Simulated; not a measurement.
Values are calculated unless marked as measured or tabulated.
Initial-state core-level shifts of neutral seaborgium when its valence configuration changes from [Rn] 5f14 6d4 7s2. Level of theory: scalar-relativistic Kohn-Sham, PBE, spin-unpolarised, spherical densities, finite nucleus; Fermi nuclear charge, rms radius 5.97 fm (estimated from 0.836 A^(1/3) + 0.57 fm) (a radial shooting solver on a logarithmic mesh with Libxc functionals). Shifts are changes of the shell-averaged eigenvalues in eV (positive: less bound); the change of the density at the nucleus, which sets a Mossbauer isomer shift, is in e/bohr^3, on a base of 2.341e+07.

| valence | 3d | 4d | 5p | 6s | density at nucleus |
|---|---|---|---|---|---|
| 5f14 6d6 | +1.935 | +1.919 | +1.932 | +1.997 | -1415 |
| 5f13 6d5 7s2 | -7.691 | -7.512 | -6.940 | -3.970 | +472 |
| 5f14 6d5 7s1 | +1.066 | +1.057 | +1.063 | +1.094 | -738 |
| 5f14 6d4 7p2 | -3.766 | -3.777 | -3.776 | -3.764 | -1401 |
| 5f13.5 6d4 7s2 7p0.5 | -5.534 | -5.447 | -5.174 | -3.720 | +326 |
| 5f13 6d4 7s2 7p1 | -11.257 | -11.068 | -10.493 | -7.521 | +665 |
| 5f11 6d7 7s2 | -23.833 | -23.163 | -21.124 | -11.663 | +1444 |
| 5f14 6d4 7s1 7p1 | -1.971 | -1.977 | -1.976 | -1.970 | -654 |
| 5f13 6d7 | -5.342 | -5.185 | -4.608 | -1.600 | -1047 |

Time and hardware: 10 timed runs behind this needed 0.19 to 0.22 s of wall time each (median 0.21 s), on one thread (processor not recorded).
